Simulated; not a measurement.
The geometry has C3v symmetry (within 0.05 Å) and had no frequency check at the DFT level, so a distortion to lower symmetry isn't ruled out.

Cartesian coordinates (Å):
```xyz
17

Si     0.6016     0.6012     0.6013
Si     0.5902    -1.4696    -1.3873
Si    -1.3873     0.5910    -1.4693
Si    -1.4697    -1.3869     0.5909
O      1.4646    -0.4581    -0.3812
O     -0.3808     1.4648    -0.4577
O     -0.4577    -0.3810     1.4647
O     -2.3066    -0.3819    -0.4589
O     -0.4597    -2.3064    -0.3824
O     -0.3828    -0.4591    -2.3064
H      1.4331    -2.3501    -2.1991
H     -2.1989     1.4344    -2.3495
H     -2.3501    -2.1984     1.4342
C      1.6612     1.6604     1.6605
H      2.2684     1.0374     2.3349
H      1.0385     2.3349     2.2678
H      2.3358     2.2675     1.0376
```
Charge 0, spin multiplicity 1.

**Question.** Estimate the total energy, HOMO–LUMO gap, LUMO, HOMO and dipole moment that CAM-B3LYP-D3(BJ)/def2-SVP // B3LYP-D3(BJ)/def2-SVP returns for this input.

**Answer.** 
| Quantity | Result |
|---|---|
| total energy | -44919.45 eV |
| HOMO–LUMO gap | 12.82 eV |
| LUMO | 2.23 eV |
| HOMO | -10.59 eV |
| dipole moment | 1.17 D |
